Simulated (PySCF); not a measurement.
A geometry optimisation of CH3Cl2Pb− with r2SCAN-D4/def2-SVPD

The starting geometry of this gas-phase triplet was optimised with GFN2-xTB as a singlet; its bonds are those of `[CH3][Pb-]([Cl])[Cl]`.

| atom | x (Å) | y (Å) | z (Å) |
| --- | --- | --- | --- |
| C | -1.0335 | -0.0017 | -0.0103 |
| Cl | 2.0461 | -2.0967 | 0.2890 |
| Cl | 2.0354 | 2.1053 | 0.2882 |
| Pb | 1.1617 | 0.0017 | -0.9830 |
| H | -1.7825 | -0.1448 | -0.7900 |
| H | -1.2610 | 0.9334 | 0.4912 |
| H | -1.1663 | -0.7973 | 0.7148 |

Predict what becomes of its bonds when it is optimised with r2SCAN-D4/def2-SVPD.

It falls apart into Cl2Pb + CH3 (formulas without charges). Contacts that open: C1–Pb4 (2.40 → 3.33 Å).

The energy falls by 1.28 eV over 35 steps:

```json
{"step": "1", "E − E(last) (eV)": "1.278"}
{"step": "5", "E − E(last) (eV)": "0.151"}
{"step": "9", "E − E(last) (eV)": "0.052"}
{"step": "12", "E − E(last) (eV)": "0.031"}
{"step": "16", "E − E(last) (eV)": "0.004"}
{"step": "20", "E − E(last) (eV)": "0.002"}
{"step": "24", "E − E(last) (eV)": "0.001"}
{"step": "27", "E − E(last) (eV)": "0.001"}
{"step": "31", "E − E(last) (eV)": "0.000"}
{"step": "35", "E − E(last) (eV)": "0.000"}
```

Final geometry (Å):

```xyz
7

C    -2.0626    0.0352    0.0556
Cl    3.1475   -1.7636    0.3137
Cl    2.5929    2.4038    0.5295
Pb    1.2543    0.1110    0.2909
H    -2.0368   -0.0970   -1.0243
H    -2.0385    1.0367    0.4824
H    -2.0908   -0.8322    0.7129
```

No frequencies were run, so the end isn't proven a minimum. Open shells are spin-unrestricted. The triplet needn't be the ground state. Atoms past krypton carry core potentials, without spin–orbit terms. Run with PySCF 2.14.0, 5.8 min on 8 threads of Arm Neoverse V2, with other jobs on the host.
